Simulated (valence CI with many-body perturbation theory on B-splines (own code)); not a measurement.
# Which ion has this spectrum?

A relativistic CI+MBPT calculation for an atom or ion with 39 electrons gives these levels (× 10³ cm⁻¹):

| J | Parity | E | g |
| --- | --- | --- | --- |
| 3/2 | even | 0.00 | 0.77 |
| 5/2 | even | 1421.8 | 1.06 |
| 3/2 | even | 1452.4 | 1.14 |
| 9/2 | even | 1480.2 | 1.01 |
| 7/2 | even | 1485.9 | 1.02 |
| 1/2 | even | 1486.0 | 1.75 |
| 5/2 | even | 1631.5 | 1.18 |
| 7/2 | even | 2893.2 | 1.14 |
| 9/2 | even | 2926.0 | 1.12 |
| 3/2 | even | 2951.2 | 1.08 |
| 5/2 | even | 2969.0 | 1.34 |
| 1/2 | even | 2969.8 | 1.56 |
| 11/2 | even | 2979.4 | 1.08 |
| 7/2 | even | 3028.5 | 1.06 |

The energies are calculated, and their last digits are not significant.

**Question.** Which is it?
A. Fl75+
B. Nh74+
C. Ts78+
D. Mc76+

**Answer.** D. Mc76+, ground level (4d3/2^3) J=3/2.

The run behind this took 26 s (wall time) on one thread of Intel Xeon at 2.3 GHz. The host was shared, so the time is rough.
